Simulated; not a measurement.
Single points on Cd(CN)2 (CdC₂N₂).

```yaml
crystal:
  periodic: [false, false, false]
  atoms:
    - {symbol: Cd, position_ang: [0.006632, 0.002439, -0.000033]}
    - {symbol: C, position_ang: [0.007320, 0.012718, 2.040948]}
    - {symbol: N, position_ang: [0.001311, 0.016558, 3.207415]}
    - {symbol: C, position_ang: [-0.001204, -0.010250, -2.040981]}
    - {symbol: N, position_ang: [-0.014060, -0.021464, -3.207349]}
basis:
  gaussian: {orbitals: STO-3G}
hamiltonian: {xc: hf}
scf: {omitted_lower_state_checks: [starts]}
output: {orbitals: {seedname: orbitals}}
```

The file start.molden holds the orbitals of an earlier run on this structure, at another level or in another basis.

```sh
$ dft run in.yaml --threads 4 --pin off --events-out ev --progress --plain --max-ram 3916MiB
```

It prints (some lines left out):

```
Functional definition: HF
633 factors; integrals over basis functions are off by at most 1.3e-3 eV
mean field evaluation 1: about -152212.6876 eV, gradient 4.4e1 eV
mean field evaluation 2: about -152212.7121 eV, gradient 4.4e1 eV
mean field evaluation 4: about -152218.5524 eV, gradient 3.0e0 eV
mean field evaluation 8: about -152218.6035 eV, gradient 8.7e-5 eV
mean field -152218.60353983 eV, -5593.9305026135 hartree, gradient 1.3e-5 eV, S^2 0.000000; 0 other end points of the search recorded, 0 dependent functions left out
reference -152218.60353983 eV, -5593.9305026135 hartree; 37, 37 occupied and 10, 10 virtual orbitals, 633 factors
Total energy: -152218.60353983 eV, -5593.9305026135 hartree
Checks for a lower state left out: starts
```

Run time 0.2 s (4 threads of Arm Neoverse V2 on a shared host).

The first input with `gaussian: {orbitals: def2-TZVP, initial_orbitals: start.molden}`, `hamiltonian: {xc: r2scan, dispersion: d4}`, `output: {forces: true, orbitals: {seedname: orbitals}}` (abridged; 2.3 s):

```
Functional definition: r2SCAN
mean field -9618.45951471 eV, -353.4718675394 hartree, gradient 1.8e-5 eV, S^2 0.000000
Total energy: -9618.48471754 eV, -353.4727937263 hartree
Atom 0 force    -0.000070     0.000532     0.000063 eV/Å
Atom 1 force    -0.008889     0.001623     0.915358 eV/Å
Atom 2 force     0.009025    -0.002220    -1.035310 eV/Å
Atom 3 force    -0.016405    -0.012282    -0.915682 eV/Å
Atom 4 force     0.016339     0.012347     1.035571 eV/Å
Dipole moment:     0.008056     0.002977    -0.000044 e Å
Checks for a lower state left out: starts
```

As the first input, with `gaussian: {orbitals: def2-TZVP, initial_orbitals: start.molden}`, `hamiltonian: {xc: {name: r2SCANh}, dispersion: d4}` (abridged; 2.4 s):

```
Functional definition: r2SCANh
mean field -9617.66869161 eV, -353.4428053268 hartree, gradient 1.8e-5 eV, S^2 0.000000
Total energy: -9617.69618503 eV, -353.4438156912 hartree
Checks for a lower state left out: starts
```

The first input with `gaussian: {orbitals: def2-TZVP, initial_orbitals: start.molden}`, `correlation: {method: mp2}` and without the key `hamiltonian` (abridged; 1.1 s):

```
Functional definition: HF
mean field -9566.46664232 eV, -351.5611647214 hartree, gradient 3.7e-6 eV, S^2 0.000000
4 core orbitals not correlated: weight in the atoms' cores, before any rotation towards them, 1.000 or more for the frozen orbitals, at most 0.000 for the correlated occupied ones
second order -32.00663939 eV of doubles, -0.00000000 eV of singles
Total energy: -9598.47328171 eV, -352.7373870241 hartree
Checks for a lower state left out: starts
```

The first input with `gaussian: {orbitals: def2-TZVP, initial_orbitals: start.molden}`, `hamiltonian: {xc: {name: revPBE}, dispersion: d4}` (abridged; 1 s):

```
Functional definition: revPBE
mean field -9619.95545619 eV, -353.5268423750 hartree, gradient 1.8e-5 eV, S^2 0.000000
Total energy: -9620.26193180 eV, -353.5381051458 hartree
Checks for a lower state left out: starts
```

First input, but with `gaussian: {orbitals: def2-TZVP, initial_orbitals: start.molden}`, `hamiltonian: {xc: {name: BHLYP}, dispersion: d4}` (abridged; 1.4 s):

```
Functional definition: BHLYP
mean field -9614.32607417 eV, -353.3199664016 hartree, gradient 2.6e-5 eV, S^2 0.000000
Total energy: -9614.47721838 eV, -353.3255208486 hartree
Checks for a lower state left out: starts
```

The first input with `gaussian: {orbitals: def2-TZVPP, initial_orbitals: start.molden}`, `correlation: {method: ccsd_t}` and without the key `hamiltonian` (abridged; 71 s):

```
Functional definition: HF
mean field -9566.48557651 eV, -351.5618605398 hartree, gradient 4.4e-6 eV, S^2 0.000000
4 core orbitals not correlated: weight in the atoms' cores, before any rotation towards them, 1.000 or more for the frozen orbitals, at most 0.000 for the correlated occupied ones
second order -37.46844138 eV of doubles, -0.00000000 eV of singles
cycle   1  -35.23875093 eV  change     2.2e0 eV  update   1.5e-1
cycle   2  -36.31889682 eV  change    -1.1e0 eV  update   4.6e-2
cycle   3  -36.51623016 eV  change   -2.0e-1 eV  update   2.2e-2
cycle   4  -36.48597173 eV  change    3.0e-2 eV  update   6.7e-3
cycle   5  -36.48382016 eV  change    2.2e-3 eV  update   3.1e-3
cycle   6  -36.48886371 eV  change   -5.0e-3 eV  update   7.6e-4
cycle   7  -36.48903888 eV  change   -1.8e-4 eV  update   3.1e-4
cycle   8  -36.48865744 eV  change    3.8e-4 eV  update   1.1e-4
cycle   9  -36.48864486 eV  change    1.3e-5 eV  update   4.1e-5
perturbative correction -1.58670454 eV, -0.0583103165 hartree
Total energy: -9604.56092591 eV, -352.9611038221 hartree
Checks for a lower state left out: starts
```

Geometry: r2SCAN-D4/def2-SVP.

In the def2 sets Cd takes a core potential, while STO-3G treats all electrons; there is no spin–orbit coupling. Correlated methods freeze 4 core orbitals; core or outer-core shells of Cd are correlated, in sets that lack core-valence functions.
